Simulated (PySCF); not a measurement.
Geometry:
| atom | x (Å) | y (Å) | z (Å) |
| --- | --- | --- | --- |
| N1 | 2.166 | -0.181 | 0.074 |
| C2 | 0.798 | 0.002 | 0.015 |
| C3 | -0.096 | -1.064 | 0.087 |
| C4 | -1.450 | -0.816 | -0.036 |
| C5 | -1.885 | 0.486 | -0.227 |
| N6 | -1.045 | 1.514 | -0.296 |
| C7 | 0.250 | 1.275 | -0.180 |
| H8 | 2.705 | 0.630 | 0.325 |
| H9 | 2.479 | -1.016 | 0.540 |
| H10 | 0.272 | -2.075 | 0.234 |
| H11 | -2.165 | -1.629 | 0.017 |
| H12 | -2.941 | 0.713 | -0.326 |
| H13 | 0.913 | 2.137 | -0.244 |

- PBE0-D3(BJ)/def2-TZVP geometry
- B97-2/pcSseg-2 with gauge-including orbitals
- run in PySCF 2.14
- non-relativistic Hamiltonian, gas phase, fast rotation and ring inversion assumed for equivalent nuclei, single conformer

Question: Predict the 2D correlation tables (HSQC, COSY, HMBC).

Answer: 

HSQC (one-bond C–H):
```tsv
δH	δC
8.34 (H13)	143.4 (C7)
8.26 (H12)	146.6 (C5)
7.14 (H11)	129.3 (C4)
6.93 (H10)	124.1 (C3)
```

COSY cross peaks (H two or three bonds apart, from the bond graph; peaks can be absent where the dihedral angle is near 90°):
```tsv
δH	δH
8.26 (H12)	7.14 (H11)
7.14 (H11)	6.93 (H10)
```

HMBC (two and three bonds, from the bond graph):
```tsv
δH	δC
8.34 (H13)	149.1 (C2), 146.6 (C5), 124.1 (C3)
8.26 (H12)	143.4 (C7), 129.3 (C4), 124.1 (C3)
7.14 (H11)	149.1 (C2), 146.6 (C5), 124.1 (C3)
6.93 (H10)	149.1 (C2), 146.6 (C5), 143.4 (C7), 129.3 (C4)
```

Scale: 1H, 13C against TMS (reference shieldings calculated alike).

OH/NH shifts are gas-phase values; hydrogen bonding in solution moves them, usually downfield. Shifts are as computed. Against solution values, carbons near 30 ppm lie about +3 ppm off and those near 130 ppm about +7 ppm. Of 1211 compounds with measured shifts, 218 miss one by over three times the rms of a fit or turn the order of signals round; such compounds aren't used in these exercises.

Run time: the B97-2/pcSseg-2 NMR shielding run behind this (13 atoms in its input) needed 49 s of wall time on one thread of Intel Xeon Platinum 8375C, with a peak memory of 1.5 GiB. The host was shared with other jobs, which can slow a run.
